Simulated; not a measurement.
Ne3+, configuration [He] 2s2 2p3 (the NIST ground configuration). Calculated with a radial shooting solver on a logarithmic mesh with Libxc functionals: scalar-relativistic Kohn-Sham, MS2 meta-GGA, spin-polarised, spherical densities, finite nucleus; open shells are filled with parallel spins first; meta-GGA in the generalised Kohn-Sham scheme; Fermi nuclear charge, rms radius 3.0055 fm.

Normalised radial functions P(r) = r R(r), r in bohr:

r         1s up  2s down  2p down
0.01014  0.5607   0.1451   0.0034
0.01239  0.6694   0.1732   0.0051
0.01525  0.8005   0.2069   0.0075
0.01863  0.9448   0.2439   0.0110
0.02275  1.1069   0.2852   0.0161
0.02779  1.2853   0.3301   0.0234
0.03394  1.4760   0.3773   0.0339
0.04179  1.6803   0.4264   0.0494
0.05104  1.8719   0.4696   0.0704
0.06234  2.0444   0.5037   0.0994
0.07614  2.1795   0.5214   0.1389
0.093    2.2567   0.5139   0.1914
0.1145   2.2536   0.4687   0.2628
0.1399   2.1540   0.3789   0.3495
0.1708   1.9543   0.2362   0.4543
0.2086   1.6639   0.0395   0.5744
0.2569   1.2985  -0.2160   0.7111
0.3138   0.9317  -0.4916   0.8441
0.3832   0.5983  -0.7629   0.9620
0.4681   0.3358  -0.9896   1.0474
0.5717   0.1628  -1.1290   1.0831
0.7039   0.0628  -1.1485   1.0496
0.8597   0.0198  -1.0413   0.9432
1.05     0.0047  -0.8376   0.7763
1.283    0.0008  -0.5898   0.5763
1.567    0.0001  -0.3566   0.3783
1.929    0.0000  -0.1745   0.2085
2.356    0.0000  -0.0703   0.0975
2.877    0.0000  -0.0218   0.0365

1s up: eigenvalue -920.32 eV, 0 radial nodes, <r> = 0.158 bohr, 90 % of the charge inside 0.282 bohr. 2s down: eigenvalue -98.617 eV, 1 radial node at r = 0.216 bohr, <r> = 0.809 bohr, 90 % of the charge inside 1.27 bohr. 2p down (empty): eigenvalue -74.546 eV, 0 radial nodes, <r> = 0.782 bohr, 90 % of the charge inside 1.30 bohr.

Run time: the run behind this needed 5.3 s (wall time) on one thread (processor not recorded).
